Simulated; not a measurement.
Lr0.75+, configuration [Rn] 5f14 7s(up 1, down 0.25) 7p1 (fractional occupations, a model configuration).

Method: scalar-relativistic Kohn-Sham, r2SCAN, spin-polarised, spherical densities, finite nucleus; open shells are filled with parallel spins first (spin-orbit coupling, left out, can overturn this in heavy ions); meta-GGA in the generalised Kohn-Sham scheme; Fermi nuclear charge, rms radius 5.95 fm (estimated from 0.836 A^(1/3) + 0.57 fm); computed with a radial shooting solver on a logarithmic mesh with Libxc functionals.

Energy parts (Ry):
part                        energy
total                  -74992.6988
kinetic                 93229.7263
electron-nucleus      -194439.4873
Hartree                 27380.7113
exchange-correlation    -1163.6491

Orbitals (lengths in bohr, moments of r in powers of bohr; r(max) is where P^2 peaks; r(90%) holds 90 % of the orbital's charge):
orbital,occ.,eigenvalue (Ry),r(90%),r(max)
1s up,1,-11312.62,0.0215,0.006490
1s down,1,-11312.62,0.0215,0.006490
2s up,1,-2216.965,0.0753,0.04014
2s down,1,-2216.964,0.0753,0.04014
2p up,3,-1755.832,0.0761,0.03566
2p down,3,-1755.832,0.0761,0.03566
3s up,1,-580.8787,0.183,0.1147
3s down,1,-580.8784,0.183,0.1147
3p up,3,-455.7083,0.196,0.1205
3p down,3,-455.7080,0.196,0.1205
3d up,5,-365.4800,0.186,0.09926
3d down,5,-365.4797,0.186,0.09926
4s up,1,-158.3986,0.379,0.2543
4s down,1,-158.3976,0.379,0.2543
4p up,3,-117.6254,0.420,0.2774
4p down,3,-117.6243,0.420,0.2774
4d up,5,-83.06247,0.443,0.2799
4d down,5,-83.06123,0.443,0.2799
4f up,7,-48.84709,0.443,0.2389
4f down,7,-48.84603,0.443,0.2389
5s up,1,-37.56378,0.756,0.5156
5s down,1,-37.56204,0.756,0.5156
5p up,3,-24.46378,0.867,0.5795
5p down,3,-24.46247,0.867,0.5795
5d up,5,-12.43598,1.02,0.6430
5d down,5,-12.43392,1.02,0.6429
5f up,7,-1.47291,1.57,0.7611
5f down,7,-1.46776,1.56,0.7609
6s up,1,-5.89317,1.67,1.075
6s down,1,-5.88947,1.67,1.075
6p up,3,-2.83984,2.17,1.314
6p down,3,-2.83485,2.16,1.314
7s up,1,-0.84849,4.75,2.840
7s down,0.25,-0.72332,4.64,2.789
7p up,1,-0.44123,6.31,3.846
7p down,0,-0.30859,5.91,3.900

The highest occupied level is 7p up at -6.003 eV. The density falls to 0.001 e/bohr^3 at r = 5.05 bohr. Spin moment in Bohr magnetons: 1.75. Summed over all electrons, <r^2> = 83.26 bohr^2, which gives a Langevin (diamagnetic) susceptibility term of -65.9 x 10^-6 cm^3/mol. The spin density at the nucleus is 340.4 e/bohr^3 (1s 1.0, 2s 0.7, 3s 0.8, 4s 0.2, 5s 1.8, 6s 5.6, 7s 330.3). The electron density at the nucleus is 1.781e+07 e/bohr^3 (large components only).

The run behind this took 0.33 s (wall time) on one thread (processor not recorded).
